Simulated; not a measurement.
One change: `CB(C)[SiH2]F` becomes `BB(C)C`.

PBE0-D4/def2-TZVP geometries, multiplicity 1. Each molecule was computed in one conformer, which needn't be the lowest.

```csv
property,`CB(C)[SiH2]F`
LUMO energy (PBE0/def2-TZVPP) / eV,-1.50
HOMO energy (PBE/def2-TZVPP) / eV,-6.41
HOMO energy (ωB97M-V/def2-TZVPP) / eV,-9.82
"ideal-gas entropy at 298 K and 1 bar (rigid rotor, harmonic PBE0-D4/def2-TZVP) / J/(mol·K)",371
HOMO–LUMO gap (PBE0/def2-TZVPP) / eV,6.17
HOMO–LUMO gap (PBE/def2-TZVPP) / eV,3.96
```

Q: What does the change do to each property? (An estimate is asked.)

A: The calculation gave: 
```
                                                                                  property  `BB(C)C`  shift
                                                        LUMO energy (PBE0/def2-TZVPP) / eV     -1.45   0.05
                                                         HOMO energy (PBE/def2-TZVPP) / eV     -6.36   0.05
                                                     HOMO energy (ωB97M-V/def2-TZVPP) / eV     -9.95  -0.13
ideal-gas entropy at 298 K and 1 bar (rigid rotor, harmonic PBE0-D4/def2-TZVP) / J/(mol·K)       321    -50
                                                      HOMO–LUMO gap (PBE0/def2-TZVPP) / eV      6.22   0.05
                                                       HOMO–LUMO gap (PBE/def2-TZVPP) / eV      3.90  -0.06
```

The zero-point energy changes by -0.2 kJ/mol with -3 modes. Modes under 60 cm⁻¹, often nearly free rotors, make the harmonic entropy too high.

Positive LUMOs are unbound, so they and the gaps depend on the basis.

Wall-clock times of runs on species here (12 to 13 atoms): PBE0-D4/def2-TZVPP single point (2 runs), 2.5 to 2.7 s each; B97M-V/def2-TZVPP single point (2 runs), 6 to 9.5 s each; wB97M-V/def2-TZVPP single point (2 runs), 8.5 to 12 s each; PBE0-D4/def2-TZVP relaxation (2 runs), 22 to 30 s each; PBE0-D4/def2-TZVP vibrational analysis (2 runs), 2.1 to 2.4 min each. They ran on 2 to 4 threads of Arm Neoverse V2 or Intel Xeon Platinum 8488C. The hosts were shared with other jobs. The program was a development build.
